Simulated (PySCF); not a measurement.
A geometry optimisation, step by step.

Species: Cu2O4(CO2)- cluster complex, CCu₂O₆ (charge -1 and doublet state).
Bonds: O1–C2 (double), C2–O3, O3–Cu4, Cu4–O5, O5–Cu6, Cu6–O7, O7–O8, Cu4–O9, C2–O9, Cu6–O8.
Bond orders are those of one Lewis drawing.

Method: PySCF, PBE0-D3(BJ)/def2-SVP geometry optimisation, gas phase; unrestricted, density fitting, grid level 1; the optimiser is geomeTRIC in internal coordinates, started from a GFN2-xTB structure with every atom displaced at random (about 0.01 Å). The frame can shift and turn from step to step; on so coarse a grid that alone can change the energy by a few meV, and forces under 0.02 eV/Å are noise.

Step 0: E = -102547.8011 eV, largest atomic force 6.178 eV/Å
```
atom  x, y, z in Å  |  force x, y, z in eV/Å
O1     -3.999   -0.361    0.135   -3.501  -0.059   0.107
C2     -2.835   -0.241    0.032    2.619   0.356  -0.143
O3     -1.938   -1.090    0.457   -0.316  -1.811   0.899
Cu4    -0.578   -0.049   -0.150   -6.120  -0.591   0.598
O5      0.960    0.074   -0.284    1.453   0.038  -0.166
Cu6     2.494    0.214   -0.401    1.812   0.195  -0.126
O7      3.978    0.587   -1.152    2.759   0.569  -1.124
O8      4.128    0.094    0.099    2.877  -0.093   0.666
O9     -2.153    0.753   -0.507   -1.583   1.397  -0.711
```

Step 1: E = -102549.1660 eV, largest atomic force 2.713 eV/Å
```
atom  x, y, z in Å  |  force x, y, z in eV/Å
O1     -4.107   -0.361    0.138   -0.608   0.043  -0.037
C2     -2.911   -0.250    0.040    0.435   0.096   0.059
O3     -2.016   -1.115    0.472   -0.538  -0.842   0.418
Cu4    -0.634   -0.055   -0.144   -2.688  -0.257   0.265
O5      0.988    0.076   -0.287    0.282  -0.029  -0.041
Cu6     2.577    0.222   -0.408    0.127   0.065  -0.022
O7      4.129    0.602   -1.164    2.056   0.074   0.095
O8      4.277    0.108    0.088    1.984   0.247  -0.399
O9     -2.246    0.756   -0.505   -1.050   0.604  -0.337
```

Step 2: E = -102549.9360 eV, largest atomic force 2.027 eV/Å
```
atom  x, y, z in Å  |  force x, y, z in eV/Å
O1     -4.192   -0.348    0.130   -0.295  -0.165   0.099
C2     -2.988   -0.260    0.047    0.305   0.202  -0.104
O3     -2.100   -1.139    0.483   -0.444  -0.212   0.128
Cu4    -0.684   -0.064   -0.139   -1.339  -0.119   0.116
O5      1.004    0.074   -0.286    0.601   0.048  -0.043
Cu6     2.654    0.229   -0.411   -2.011  -0.189   0.176
O7      4.278    0.613   -1.162    1.903  -0.103   0.536
O8      4.424    0.123    0.074    1.630   0.415  -0.839
O9     -2.338    0.753   -0.507   -0.350   0.123  -0.069
```

Step 3: E = -102550.2940 eV, largest atomic force 1.609 eV/Å
```
atom  x, y, z in Å  |  force x, y, z in eV/Å
O1     -4.320   -0.391    0.156    0.138   0.537  -0.262
C2     -3.115   -0.246    0.043   -0.076  -0.447   0.180
O3     -2.252   -1.144    0.487    0.517   0.355  -0.193
Cu4    -0.769   -0.061   -0.139   -0.228  -0.074   0.035
O5      1.019    0.077   -0.288    0.571   0.050  -0.022
Cu6     2.743    0.231   -0.413   -0.671  -0.082   0.048
O7      4.545    0.613   -1.138   -0.140   0.595  -1.489
O8      4.675    0.139    0.037    0.157  -0.584   1.486
O9     -2.468    0.766   -0.518   -0.267  -0.350   0.217
```

Step 4: E = -102550.3353 eV, largest atomic force 0.484 eV/Å
```
atom  x, y, z in Å  |  force x, y, z in eV/Å
O1     -4.317   -0.329    0.124    0.133  -0.410   0.219
C2     -3.104   -0.268    0.052   -0.090   0.309  -0.166
O3     -2.223   -1.152    0.491   -0.273   0.054  -0.023
Cu4    -0.762   -0.074   -0.133   -0.209   0.009  -0.007
O5      1.020    0.071   -0.285    0.373   0.046  -0.016
Cu6     2.731    0.230   -0.412   -0.414  -0.056   0.029
O7      4.521    0.622   -1.151    0.019   0.119  -0.303
O8      4.657    0.141    0.048    0.054  -0.104   0.296
O9     -2.466    0.743   -0.505    0.408   0.033  -0.028
```

Step 5: E = -102550.3491 eV, largest atomic force 0.316 eV/Å
```
atom  x, y, z in Å  |  force x, y, z in eV/Å
O1     -4.304   -0.360    0.140    0.020   0.059  -0.030
C2     -3.097   -0.256    0.044   -0.016  -0.043   0.032
O3     -2.222   -1.141    0.483    0.095  -0.019  -0.001
Cu4    -0.759   -0.066   -0.138   -0.172  -0.023   0.012
O5      1.020    0.074   -0.287    0.242   0.027  -0.004
Cu6     2.724    0.228   -0.410   -0.312  -0.048   0.022
O7      4.507    0.616   -1.152    0.124  -0.082   0.207
O8      4.640    0.133    0.060    0.045   0.105  -0.223
O9     -2.451    0.754   -0.511   -0.025   0.024  -0.016
```

Step 6: E = -102550.3512 eV, largest atomic force 0.228 eV/Å
```
atom  x, y, z in Å  |  force x, y, z in eV/Å
O1     -4.307   -0.355    0.137    0.022   0.010  -0.002
C2     -3.099   -0.256    0.044   -0.021  -0.008   0.005
O3     -2.223   -1.142    0.483    0.045   0.016  -0.014
Cu4    -0.762   -0.066   -0.139   -0.110  -0.011   0.002
O5      1.021    0.074   -0.286    0.179   0.022   0.000
Cu6     2.724    0.226   -0.409   -0.224  -0.039   0.016
O7      4.515    0.614   -1.149    0.060  -0.010   0.022
O8      4.645    0.133    0.059    0.026   0.026  -0.030
O9     -2.455    0.755   -0.512    0.022  -0.006   0.003
```

Step 7: E = -102550.3519 eV, largest atomic force 0.095 eV/Å
```
atom  x, y, z in Å  |  force x, y, z in eV/Å
O1     -4.307   -0.352    0.135    0.005  -0.007   0.008
C2     -3.099   -0.254    0.042   -0.009   0.007  -0.006
O3     -2.223   -1.141    0.480    0.011   0.012  -0.009
Cu4    -0.765   -0.065   -0.140   -0.034   0.000  -0.007
O5      1.021    0.073   -0.286    0.070   0.013   0.006
Cu6     2.721    0.224   -0.407   -0.091  -0.027   0.006
O7      4.518    0.609   -1.144    0.021   0.011  -0.036
O8      4.646    0.132    0.063    0.004  -0.001   0.033
O9     -2.455    0.757   -0.514    0.023  -0.009   0.005
```

Step 8: E = -102550.3521 eV, largest atomic force 0.024 eV/Å
```
atom  x, y, z in Å  |  force x, y, z in eV/Å
O1     -4.306   -0.349    0.134   -0.003  -0.004   0.005
C2     -3.099   -0.252    0.039    0.000   0.005  -0.003
O3     -2.223   -1.139    0.476   -0.003   0.000  -0.002
Cu4    -0.766   -0.064   -0.142    0.012   0.006  -0.012
O5      1.022    0.073   -0.286   -0.008   0.007   0.010
Cu6     2.720    0.221   -0.405    0.001  -0.018   0.000
O7      4.520    0.604   -1.140    0.006   0.005  -0.022
O8      4.645    0.129    0.069   -0.009   0.002   0.022
O9     -2.454    0.759   -0.516    0.005  -0.004   0.002
```

**Question.** Summarise the path.

**Answer.** The energy falls by 2.5510 eV from step 0 to step 8; nine tenths of that is first reached at step 3. It falls at every step. The largest force goes from 6.178 to 0.024 eV/Å. Among the bonds Cu6–O7 changes most, from 1.704 to 1.982 Å; the atoms move by 0.331 Å rms after alignment.

**Question.** Follow the three bonds and two angles with the largest change from start to end.

**Answer.** 
```json
{"step": "0", "E above end (eV)": "2.5510", "largest force (eV/Å)": "6.178", "Cu6–O7 (Å)": "1.704", "Cu6–O8 (Å)": "1.712", "Cu4–O5 (Å)": "1.548", "O7–Cu6–O8 (°)": "46.6", "O5–Cu6–O7 (°)": "156.6"}
{"step": "1", "E above end (eV)": "1.1860", "largest force (eV/Å)": "2.713", "Cu6–O7 (Å)": "1.768", "Cu6–O8 (Å)": "1.775", "Cu4–O5 (Å)": "1.634", "O7–Cu6–O8 (°)": "44.9", "O5–Cu6–O7 (°)": "157.5"}
{"step": "2", "E above end (eV)": "0.4161", "largest force (eV/Å)": "2.027", "Cu6–O7 (Å)": "1.830", "Cu6–O8 (Å)": "1.838", "Cu4–O5 (Å)": "1.701", "O7–Cu6–O8 (°)": "42.8", "O5–Cu6–O7 (°)": "158.6"}
{"step": "3", "E above end (eV)": "0.0581", "largest force (eV/Å)": "1.609", "Cu6–O7 (Å)": "1.980", "Cu6–O8 (Å)": "1.986", "Cu4–O5 (Å)": "1.800", "O7–Cu6–O8 (°)": "37.5", "O5–Cu6–O7 (°)": "161.4"}
{"step": "4", "E above end (eV)": "0.0168", "largest force (eV/Å)": "0.484", "Cu6–O7 (Å)": "1.976", "Cu6–O8 (Å)": "1.982", "Cu4–O5 (Å)": "1.794", "O7–Cu6–O8 (°)": "38.3", "O5–Cu6–O7 (°)": "161.0"}
{"step": "5", "E above end (eV)": "0.0030", "largest force (eV/Å)": "0.316", "Cu6–O7 (Å)": "1.971", "Cu6–O8 (Å)": "1.976", "Cu4–O5 (Å)": "1.791", "O7–Cu6–O8 (°)": "38.8", "O5–Cu6–O7 (°)": "160.7"}
{"step": "6", "E above end (eV)": "0.0009", "largest force (eV/Å)": "0.228", "Cu6–O7 (Å)": "1.976", "Cu6–O8 (Å)": "1.980", "Cu4–O5 (Å)": "1.795", "O7–Cu6–O8 (°)": "38.6", "O5–Cu6–O7 (°)": "160.9"}
{"step": "7", "E above end (eV)": "0.0002", "largest force (eV/Å)": "0.095", "Cu6–O7 (Å)": "1.980", "Cu6–O8 (Å)": "1.983", "Cu4–O5 (Å)": "1.797", "O7–Cu6–O8 (°)": "38.4", "O5–Cu6–O7 (°)": "161.0"}
{"step": "8", "E above end (eV)": "0.0000", "largest force (eV/Å)": "0.024", "Cu6–O7 (Å)": "1.982", "Cu6–O8 (Å)": "1.985", "Cu4–O5 (Å)": "1.798", "O7–Cu6–O8 (°)": "38.4", "O5–Cu6–O7 (°)": "161.0"}
```

The cost below is that of the whole optimisation. Hardware: one thread of an Arm Neoverse V1, shared host with 32 logical CPUs at a one-minute load of 15. Cost: 8.4 min of wall time, 0.87 GiB resident at most.
